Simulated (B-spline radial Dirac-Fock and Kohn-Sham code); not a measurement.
X-ray form factors of lawrencium in several charge states

Level of theory: relativistic Hartree-Fock (Dirac-Fock) wave functions, averaged over the configuration; a radial atomic solver.

Configurations: Lr⁶⁺ [Rn] 5f11; Lr⁸⁺ [Rn] 5f9; Lr⁹⁺ [Rn] 5f8; Lr¹⁰⁺ [Rn] 5f7; Lr¹⁵⁺ [Xe] 4f14 5d10 5f8 6s2; Lr¹⁷⁺ [Xe] 4f14 5d10 5f6 6s2. The first column is f₀ of Lr⁶⁺, the others are differences from it.

```csv
s (Å⁻¹),Lr⁶⁺,Δ Lr⁸⁺,Δ Lr⁹⁺,Δ Lr¹⁰⁺,Δ Lr¹⁵⁺,Δ Lr¹⁷⁺
0,97.000,-2.000,-3.000,-4.000,-9.000,-11.000
0.05,96.309,-1.926,-2.894,-3.865,-8.678,-10.640
0.1,94.316,-1.721,-2.599,-3.486,-7.769,-9.623
0.15,91.235,-1.427,-2.174,-2.937,-6.431,-8.115
0.2,87.369,-1.099,-1.693,-2.313,-4.877,-6.345
0.25,83.047,-0.785,-1.229,-1.703,-3.324,-4.548
0.3,78.568,-0.519,-0.830,-1.172,-1.946,-2.918
0.35,74.163,-0.316,-0.519,-0.750,-0.852,-1.580
0.4,69.988,-0.172,-0.294,-0.440,-0.080,-0.586
0.45,66.126,-0.077,-0.142,-0.224,+0.387,+0.073
0.5,62.603,-0.016,-0.041,-0.079,+0.603,+0.445
0.6,56.523,+0.048,+0.068,+0.083,+0.556,+0.602
0.7,51.514,+0.078,+0.118,+0.158,+0.264,+0.394
0.8,47.313,+0.086,+0.132,+0.181,+0.010,+0.145
0.9,43.724,+0.074,+0.116,+0.161,-0.121,-0.020
1,40.610,+0.049,+0.077,+0.109,-0.147,-0.092
1.1,37.871,+0.018,+0.031,+0.045,-0.115,-0.102
1.2,35.425,-0.009,-0.012,-0.014,-0.065,-0.084
1.4,31.167,-0.038,-0.059,-0.081,+0.004,-0.044
1.6,27.495,-0.036,-0.057,-0.080,+0.016,-0.030
```

Values without a named source are computed, but for edge energies of neutral atoms, which are taken from tables.
